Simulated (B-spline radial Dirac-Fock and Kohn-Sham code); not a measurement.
## Form factor and incoherent scattering function of Md⁸⁰⁺

System: the Md⁸⁰⁺ ion in the configuration 1s2 2s2 2p6 3s2 3p6 3d3.

Input file task.json (cfg lists n, l and occupation; rrms is the nuclear radius in fm):

```json
{"items": [{
  "Z": 101,
  "q": 80,
  "cfg": [[1, 0, 2], [2, 0, 2], [2, 1, 6], [3, 0, 2], [3, 1, 6], [3, 2, 3]],
  "A": 258,
  "rrms": 5.8921,
  "do": ["scatter"],
  "s": [0.0, 0.05, 0.1, 0.15, 0.2, 0.25, 0.3, 0.35, 0.4, 0.45, 0.5, 0.6, 0.7, 0.8, 0.9, 1.0, 1.1, 1.2, 1.4, 1.6, 1.8, 2.0, 2.5, 3.0, 3.5, 4.0, 5.0, 6.0],
  "pz": [0, 0.1, 0.2, 0.3, 0.4, 0.5, 0.6, 0.8, 1.0, 1.2, 1.4, 1.6, 1.8, 2.0, 2.5, 3.0, 4.0, 5.0, 7.0, 10.0, 15.0, 20.0, 30.0, 40.0, 60.0, 100.0],
  "hv_scatter": [1000, 2000, 5000, 8047.8, 10000, 100000, 500000, 1000000]
}]}
```

Run with: `python xray_run.py task.json out`

These are calculated numbers from a B-spline atomic structure program; the model is Dirac-Fock densities. f₀ is the Fourier transform of the spherical electron density, S the Waller-Hartree incoherent function, and s = sin θ/λ.

| s (Å⁻¹) | f₀ | S |
| --- | --- | --- |
| 0 | 21.000 | 0.000 |
| 0.05 | 20.996 | 0.004 |
| 0.1 | 20.984 | 0.016 |
| 0.15 | 20.965 | 0.035 |
| 0.2 | 20.938 | 0.063 |
| 0.25 | 20.903 | 0.098 |
| 0.3 | 20.860 | 0.141 |
| 0.35 | 20.810 | 0.191 |
| 0.4 | 20.752 | 0.249 |
| 0.45 | 20.687 | 0.314 |
| 0.5 | 20.615 | 0.386 |
| 0.6 | 20.449 | 0.551 |
| 0.7 | 20.255 | 0.743 |
| 0.8 | 20.035 | 0.958 |
| 0.9 | 19.790 | 1.196 |
| 1 | 19.521 | 1.455 |
| 1.1 | 19.231 | 1.732 |
| 1.2 | 18.920 | 2.024 |
| 1.4 | 18.246 | 2.650 |
| 1.6 | 17.515 | 3.313 |
| 1.8 | 16.741 | 3.999 |
| 2 | 15.941 | 4.693 |
| 2.5 | 13.918 | 6.391 |
| 3 | 12.012 | 7.952 |
| 3.5 | 10.349 | 9.329 |
| 4 | 8.983 | 10.517 |
| 5 | 7.099 | 12.403 |
| 6 | 6.009 | 13.797 |

f₀ starts at the number of electrons, 21, and has fallen to half at s ≈ 3.45 Å⁻¹. The sum of ⟨r²⟩ over the electrons is 0.2120 bohr².
